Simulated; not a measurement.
Results of a calculation; reference values are marked as such.
Species: Cm4+. Configuration: [Xe] 4f14 5d10 5f7 6s1 6p6 (not the ground configuration).

Level of theory: scalar-relativistic Kohn-Sham, BLYP, spin-polarised, spherical densities, finite nucleus; open shells are filled with parallel spins first (spin-orbit coupling, left out, can overturn this in heavy ions); Fermi nuclear charge, rms radius 5.8153 fm (a radial shooting solver on a logarithmic mesh with Libxc functionals).

Energy parts (hartree):
total: -31196.2943
kinetic: 37330.1198
electron-nucleus: -79412.1282
Hartree: 11395.8054
exchange-correlation: -510.0913

Orbitals (lengths in bohr, moments of r in powers of bohr; r(max) is where P^2 peaks):
| orbital | occ. | eigenvalue (hartree) | r(max) |
|---|---|---|---|
| 1s up | 1 | -4731.565 | 0.007511 |
| 1s down | 1 | -4731.562 | 0.007511 |
| 2s up | 1 | -900.7749 | 0.04519 |
| 2s down | 1 | -900.7721 | 0.04519 |
| 2p up | 3 | -737.4761 | 0.03909 |
| 2p down | 3 | -737.4734 | 0.03909 |
| 3s up | 1 | -231.7381 | 0.1283 |
| 3s down | 1 | -231.7039 | 0.1282 |
| 3p up | 3 | -186.8491 | 0.1321 |
| 3p down | 3 | -186.8133 | 0.1321 |
| 3d up | 5 | -150.3069 | 0.1082 |
| 3d down | 5 | -150.2785 | 0.1082 |
| 4s up | 1 | -61.66820 | 0.2849 |
| 4s down | 1 | -61.64444 | 0.2849 |
| 4p up | 3 | -47.02227 | 0.3065 |
| 4p down | 3 | -47.00175 | 0.3065 |
| 4d up | 5 | -33.12944 | 0.3091 |
| 4d down | 5 | -33.10667 | 0.3092 |
| 4f up | 7 | -18.73125 | 0.2662 |
| 4f down | 7 | -18.69690 | 0.2663 |
| 5s up | 1 | -15.20446 | 0.5856 |
| 5s down | 1 | -15.09688 | 0.5847 |
| 5p up | 3 | -10.58724 | 0.6529 |
| 5p down | 3 | -10.44913 | 0.6513 |
| 5d up | 5 | -5.95084 | 0.7324 |
| 5d down | 5 | -5.78384 | 0.7294 |
| 5f up | 7 | -1.72701 | 0.9140 |
| 5f down | 0 | -1.55276 | 0.9098 |
| 6s up | 1 | -3.52579 | 1.224 |
| 6s down | 0 | -3.35604 | 1.229 |
| 6p up | 3 | -2.36039 | 1.452 |
| 6p down | 3 | -2.23313 | 1.472 |

The highest occupied level is 5f up at -46.994 eV. The configuration is held as typed, so some empty levels lie below it. Spin moment in Bohr magnetons: 8. The density falls to 0.001 e/bohr^3 at r = 3.31 bohr.

Timing: the calculation behind this took 0.25 s of wall time on one thread (processor not recorded).
